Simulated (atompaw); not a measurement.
## What one change does to a pseudopotential (radium (Ra), PAW (atompaw))

Ra, PAW, made with atompaw 4.2.0.5 (LDA (PW92), scalar-relativistic). Core [Xe] 4f14 5d10, reference 6s2 6p6 6d0 7s2 7p0. Waves: 6s (bound); 7s (bound); 6p (bound); 7p (bound, empty); 6d (bound, empty); 6d channel at 1 Ry. Local part: troulliermartins scheme with l = 3 at 0 Ry, radius 2.15 bohr. Core correction: smooth core density matched at 1.65 bohr. Augmentation charge: sinc compensation charge, radius 2.80 bohr; PAW radius 3.00 bohr; waves and projectors: bloechl.

Change: all radii scaled by about 1.28 (s 2.44, p 3.84, d 3.84 bohr); local potential troulliermartins scheme with l = 3 at 0 Ry, radius 2.76 bohr; augmentation sinc compensation charge, radius 3.58 bohr; PAW radius 3.84 bohr; waves and projectors: bloechl; core correction smooth core density matched at 2.12 bohr.

Cutoffs: the cutoffs (Ry, on a coarse ladder) from which the occupation-weighted sum of valence levels, in a spherical-Bessel basis at the reference potential, stays within 10 and 1 mRy of its value at 400 Ry; they do not see the model core or the augmentation charge, which bear on the density cutoff.

Question: What does the change do?

Answer: The potential gets softer (70 Ry and 90 Ry → 50 Ry and 70 Ry); the bound ghosts move from d, p, s to s. A larger radius leaves more room for a smooth pseudo-wave, so fewer plane waves are needed.

| quantity | base | changed |
| --- | --- | --- |
| cutoff, loose | 70 Ry | 50 Ry |
| cutoff, tight | 90 Ry | 70 Ry |
| loose cutoff by channel (10 mRy a level) | s 60 Ry, p 35 Ry | s 40 Ry, p 30 Ry |
| bound ghosts | s, p, d | s |
| lowest overlap eigenvalue by channel | s 0.00, p 0.04, d 0.01 | s 0.03, p 0.06, d 0.19 |

 A true bound ghost makes a file unfit for plane-wave use even where its test errors are small: the radial tests pick states by their node count and pass the ghost by. The cutoffs see the waves, projectors and local potential, not the compensation charge or the core.

Timing: of two timed runs behind this, the shorter needed 9.4 s of wall time and the longer 9.7 s, on one thread (processor not recorded).
